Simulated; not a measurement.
Reactions of BH7O2Si2 (`OB([SiH3])O[SiH3]`).

Program: an electronic-structure code. Geometries: PBE0-D4/def2-TZVP. ΔE: electronic, gas phase. CCSD(T)/CBS adds triple-zeta CCSD(T) − MP2 to the extrapolated MP2 energy (def2 sets, frozen cores). This one scheme is used for every species. Functionals use def2-TZVPP. One conformer a species, not always the lowest.

```tsv
reaction	HF/CBS(def2) (kcal/mol)	B2PLYP (kcal/mol)	r2SCAN-D4 (kcal/mol)	PBE-D4 (kcal/mol)
`OB([SiH3])O[SiH3]` + `OC[SiH2]Cl` → `[SiH3]OC[SiH2]Cl` + `OB(O)[SiH3]`	1.9	2.4	3.6	3.5
`OB([SiH3])O[SiH3]` + CH₃OH → `COB(O)O[SiH3]` + SiH₄	-39.0	-34.1	-33.5	-29.0
`OB([SiH3])O[SiH3]` + HCl → `OB(Cl)O[SiH3]` + SiH₄	-30.5	-26.8	-26.2	-23.2
`OB([SiH3])O[SiH3]` + `NC(O)=S` → `OC(=S)N[SiH3]` + `OB(O)[SiH3]`	14.8	11.4	11.3	9.4
`OB([SiH3])O[SiH3]` + `N[SiH2]F` → `F[SiH2]N[SiH3]` + `OB(O)[SiH3]`	13.0	11.7	11.7	10.3
`OB([SiH3])O[SiH3]` + H–F → `OB(F)O[SiH3]` + SiH₄	-48.8	-41.4	-40.1	-35.0
`OB([SiH3])O[SiH3]` + H₂O → `OB(O)O[SiH3]` + SiH₄	-43.2	-37.1	-35.9	-31.5
`OB([SiH3])O[SiH3]` + `FCCl` → `OB([SiH3])C(F)Cl` + silanol	38.0	34.1	33.0	31.4
`OB([SiH3])O[SiH3]` → `[SiH3]OBO[SiH3]`	-33.5	-27.2	-24.7	-20.1
`OB([SiH3])O[SiH3]` + `[AlH3]` → `[AlH2][B]([SiH3])O[SiH3]` + H₂O	50.0	44.4	41.9	37.8
```

**Question.** Give the CCSD(T)/CBS values in the same order. (Estimate.)

**Answer.** Computed: 3.1, -32.9, -25.3, 10.4, 11.4, -38.0, -34.6, 33.3, -26.2, 40.8 kcal/mol.

Largest T1 diagnostic: 0.016, for `NC(O)=S`.

Wall times of runs on species here: CCSD(T)/def2-TZVPP single point (23 runs), 0.25 s to 4.9 min each. They ran on 2 to 4 threads of various AMD EPYC, Arm Neoverse and Intel Xeon processors (where recorded), plus one NVIDIA H100 GPU for 2 of the runs. Some shared hosts and GPUs; development build.
